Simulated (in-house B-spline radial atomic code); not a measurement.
Ionisation energies with and without relativity, with size and susceptibility from the Dirac run. Dirac energy differences include first-order Breit, QED and recoil terms. NIST's values go from ground level to ground level; the uncertainty of those that are theory runs from under 0.1 % in few-electron ions to several per cent in heavy many-electron ones. Computed with a radial B-spline atomic code at the basis-set limit: non-relativistic Hartree-Fock and Dirac-Hartree-Fock, averages of the configuration (point nuclei without relativity, finite nuclei with it).

```csv
ion,configuration,configuration after,ionisation non-relativistic (eV),ionisation Dirac Breit and QED (eV),tabulated value (eV),radius at density 0.001 (bohr),diamagnetic susceptibility (10⁻⁶ cm³/mol)
Tl,[Xe] 4f14 5d10 6s2 6p1,[Xe] 4f14 5d10 6s2,5.067,4.969,6.108287,4.663,-56.591
Pb,[Xe] 4f14 5d10 6s2 6p2,[Xe] 4f14 5d10 6s2 6p1,6.207,6.155,7.41668,4.8,-59.221
Bi,[Xe] 4f14 5d10 6s2 6p3,[Xe] 4f14 5d10 6s2 6p2,7.357,7.351,7.285516,4.804,-60.365
Po,[Xe] 4f14 5d10 6s2 6p4,[Xe] 4f14 5d10 6s2 6p3,?,?,?,?,?
At,[Xe] 4f14 5d10 6s2 6p5,[Xe] 4f14 5d10 6s2 6p4,?,?,?,?,?
Rn,[Xe] 4f14 5d10 6s2 6p6,[Xe] 4f14 5d10 6s2 6p5,10.978,11.139,10.7485,4.578,-60.582
```

Q: Fill in the row of Po.

A: ionisation non-relativistic (eV): 8.532; ionisation Dirac Breit and QED (eV): 8.576; tabulated value (eV): 8.41807; radius at density 0.001 (bohr): 4.748; diamagnetic susceptibility (10⁻⁶ cm³/mol): -60.791.

Q: Fill in the row of At.

A: ionisation non-relativistic (eV): 9.738; ionisation Dirac Breit and QED (eV): 9.836; tabulated value (eV): 9.31751; radius at density 0.001 (bohr): 4.668; diamagnetic susceptibility (10⁻⁶ cm³/mol): -60.812.

Cost: 24 timed runs behind this needed 0.1 to 2.2 s of wall time each (median 0.88 s), on one thread (processor not recorded).
